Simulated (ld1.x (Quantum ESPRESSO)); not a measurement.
# osmium: excitation energies, all-electron against TM

Os, norm-conserving Troullier–Martins (Kleinman–Bylander form), made with ld1.x (Quantum ESPRESSO) 7.5 (PBE, fully relativistic). Core [Kr] 4d10 4f14, reference 5s2 5p6 5d5 6s0 6p0 (charge +3). Waves: 5p (bound): rc 2.00 bohr; 5d (bound): rc 2.35 bohr; 5s (bound): rc 1.20 bohr. Local part: the s channel. Core correction: a·sin(br)/r model core inside 1.20 bohr.

Open shells are filled in proportion to 2j + 1 (rel_dist='average').

Energies are relative to the spin-unpolarised reference configuration 5s2 5p6 5d5 6s0 6p0; without spin polarisation the order of configurations can differ from experiment.

```csv
valence configuration,charge,ΔE all-electron (eV),error AE − PS (meV)
5s2 5p6 5d6 6s2 6p0,0,-55.342,+509
5s2 5p6 5d6 6s1 6p0,+1,-45.757,+309
5s2 5p6 5d6 6s0 6p0,+2,-28.839,-1.0
5s2 5p6 5d4 6s0 6p0,+4,41.455,-0.6
5s2 5p6 5d6 6s0 6p1,+1,-39.681,+911
5s2 5p6 5d6 6s0 6p2,0,-44.997,+1310
5s2 5p6 5d7 6s1 6p0,0,-55.034,+222
```

Levels in the configuration 5s2 5p6 5d6 6s0 6p2:

| level | all-electron (eV) | pseudo (eV) |
| --- | --- | --- |
| 5s j=1/2 | -94.661 | -93.054 |
| 5p j=1/2 | -63.031 | -61.495 |
| 5p j=3/2 | -50.800 | -49.391 |
| 5d j=3/2 | -9.961 | -9.021 |
| 5d j=5/2 | -8.864 | -7.961 |
| 6p j=1/2 | -3.336 | -4.557 |
| 6p j=3/2 | -2.595 | -2.365 |

These tests converged, but a pseudo level misses the all-electron one widely, so the file describes the atom poorly there or has found another state: 5s2 5p6 5d6 6s1 6p0: empty 6p by 2.3 eV; 5s2 5p6 5d6 6s0 6p0: empty 6p by 3.6 eV; 5s2 5p6 5d4 6s0 6p0: empty 6p by 9.9 eV; 5s2 5p6 5d6 6s0 6p1: 6p by 2.0 eV; 5s2 5p6 5d6 6s0 6p2: 6p by 1.2 eV.

Note: ghost state, extra bound levels that the all-electron valence spectrum of the same l lacks: p1/2 at -29.8 eV. A true bound ghost makes a file unfit for plane-wave use.

Time and hardware: the run behind this took 2 s on one thread (processor not recorded).
